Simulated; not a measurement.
Program: an electronic-structure code.

The input (input.yaml):

```yaml
crystal:
  periodic: [false, false, false]
  atoms:
    - { symbol: B, position_ang: [-2.257886, -0.628293, 0.395504] }
    - { symbol: C, position_ang: [-0.869501, -0.971774, -0.166499] }
    - { symbol: C, position_ang: [0.088382, -1.807897, 0.706027] }
    - { symbol: Si, position_ang: [-0.143198, 0.81229, -0.414007] }
    - { symbol: C, position_ang: [0.326144, 1.603597, 1.240002] }
    - { symbol: Si, position_ang: [1.733568, 0.624628, -1.814553] }
    - { symbol: H, position_ang: [-2.424033, -0.521675, 1.580166] }
    - { symbol: H, position_ang: [-3.174133, -0.380691, -0.33551] }
    - { symbol: H, position_ang: [-0.920074, -1.363081, -1.192491] }
    - { symbol: H, position_ang: [-0.246419, -2.850638, 0.751914] }
    - { symbol: H, position_ang: [0.114788, -1.431844, 1.73446] }
    - { symbol: H, position_ang: [1.117485, -1.816702, 0.325717] }
    - { symbol: H, position_ang: [-1.144108, 1.678461, -1.104151] }
    - { symbol: H, position_ang: [1.069511, 0.998464, 1.770004] }
    - { symbol: H, position_ang: [-0.547528, 1.711988, 1.8917] }
    - { symbol: H, position_ang: [0.756307, 2.598959, 1.082152] }
    - { symbol: H, position_ang: [2.773848, -0.249239, -1.201367] }
    - { symbol: H, position_ang: [1.353862, 0.030976, -3.127601] }
    - { symbol: H, position_ang: [2.351284, 1.958072, -2.065166] }
basis:
  gaussian: { orbitals: "6-31G*" }
hamiltonian:
  xc: b3lyp
  dispersion: d4
neb:
  order_check: false
  images: 7
  f_tol: 0.5
  max_iterations: 8
  final_atoms:
    - { symbol: B, position: [-2.21698066, -0.61372675, 0.54584698] }
    - { symbol: C, position: [-0.90203401, -0.96066248, -0.16989042] }
    - { symbol: C, position: [0.10414226, -1.86743563, 0.56602763] }
    - { symbol: Si, position: [-0.15473191, 0.80783053, -0.4421005] }
    - { symbol: C, position: [0.22717233, 1.67554437, 1.19763323] }
    - { symbol: Si, position: [1.80144617, 0.59333325, -1.72788291] }
    - { symbol: H, position: [-2.27656116, -0.61728036, 1.74416612] }
    - { symbol: H, position: [-3.17511284, -0.24908474, -0.07249819] }
    - { symbol: H, position: [-1.07034765, -1.2999682, -1.20258804] }
    - { symbol: H, position: [-0.29508097, -2.88333046, 0.67117267] }
    - { symbol: H, position: [0.30495695, -1.49579784, 1.57749974] }
    - { symbol: H, position: [1.06517887, -1.94981924, 0.04372126] }
    - { symbol: H, position: [-1.12006236, 1.63474739, -1.22367664] }
    - { symbol: H, position: [0.90640697, 1.07365769, 1.81150028] }
    - { symbol: H, position: [-0.68374622, 1.85291296, 1.77980763] }
    - { symbol: H, position: [0.70768194, 2.64410284, 1.01917712] }
    - { symbol: H, position: [2.83609, -0.21511095, -1.02310122] }
    - { symbol: H, position: [1.51117474, -0.06933898, -3.03092832] }
    - { symbol: H, position: [2.38870657, 1.93502761, -2.00758542] }
  initial_path: idpp
```

Run as:

```bash
$ dft run input.yaml --threads 2 --pin off --max-ram 3072MiB --backend cpu --events-out ev --progress --plain --runs-dir out
```

Problem. What does the program answer?

Solution. The input was rejected before any iteration.

```
Error: 19 input errors — fix all and re-run
  1. invalid value for `neb.final_atoms`: atom 0 takes position alone, and under basis.gaussian position_ang alone
  2. invalid value for `neb.final_atoms`: atom 1 takes position alone, and under basis.gaussian position_ang alone
  3. invalid value for `neb.final_atoms`: atom 2 takes position alone, and under basis.gaussian position_ang alone
  4. invalid value for `neb.final_atoms`: atom 3 takes position alone, and under basis.gaussian position_ang alone
  5. invalid value for `neb.final_atoms`: atom 4 takes position alone, and under basis.gaussian position_ang alone
  6. invalid value for `neb.final_atoms`: atom 5 takes position alone, and under basis.gaussian position_ang alone
  7. invalid value for `neb.final_atoms`: atom 6 takes position alone, and under basis.gaussian position_ang alone
[...]
 17. invalid value for `neb.final_atoms`: atom 16 takes position alone, and under basis.gaussian position_ang alone
 18. invalid value for `neb.final_atoms`: atom 17 takes position alone, and under basis.gaussian position_ang alone
 19. invalid value for `neb.final_atoms`: atom 18 takes position alone, and under basis.gaussian position_ang alone
```

Run time: the B3LYP-D4/6-31G* path search behind this (19 atoms in its input) lasted 0.02 s of wall time on 2 threads of AMD EPYC 9R45 (Zen 5). The host was shared, so the time is rough. The program was a development build.
